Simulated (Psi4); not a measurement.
H₂Be, charge -1, doublet, geometry from GFN2-xTB of the parent state (such geometries of metal compounds can be far from the true shape) (a state made from the parent by changing its charge; the spin is typed, not shown lowest) (a gas-phase anion, which may not be bound at this level).

Here is a job for Psi4.
```
memory 2 GB

molecule {
-1 2
  Be    0.00000000    0.00000000    0.00000000
  H     0.00000000    0.00000000    1.27939097
  H    -0.00000000   -0.00000000   -1.27939097
}

set basis 6-311g**
set reference uks

energy('svwn')
print_variables()
```

### Question
What does this run give for the nuclear repulsion energy, number of basis functions, <S^2>?

### Answer

The nuclear repulsion energy is 3.5157 Eh, the number of basis functions is 30 and the <S^2> is 0.752.

A gas-phase anion may not be bound at this level; its values then depend on the basis.

These values belong to the state on which the SCF converged, which isn't shown to be the lowest.
